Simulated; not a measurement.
A structure relaxed at PBE-D4/def2-SVP, charge 0, doublet:

Cartesian coordinates in Å:
```
B -0.153 0.856 -1.880
C -1.211 0.691 0.398
C 0.818 -0.184 -1.535
C 1.235 -0.642 -0.407
C 0.215 -0.909 2.158
C -1.209 0.921 -0.868
C -0.459 -0.034 1.268
C 0.763 -0.699 0.866
```

Question: Give its formula and point group.

Answer: BC7. Point group Cs (tolerance 0.1 Å).

Question: Summarise the bond lengths by kind (pairs closer than 1.2 times the sum of covalent radii, bridged metal pairs left out).

Answer: 7 × C–C 1.29 to 1.45 Å; 2 × B–C 1.46 Å.

The relaxation made no stability test and no search for a lower SCF solution. Another isomer (doublet) lies 1.29 eV lower at PBE0-D4/def2-TZVP; other spin states weren't run for this one.

Run time: the PBE-D4/def2-SVP relaxation behind this (8 atoms in its input) took 21 s of wall time on 4 threads of Arm Neoverse V2. The host was shared, so the time is rough. The program was a development build.
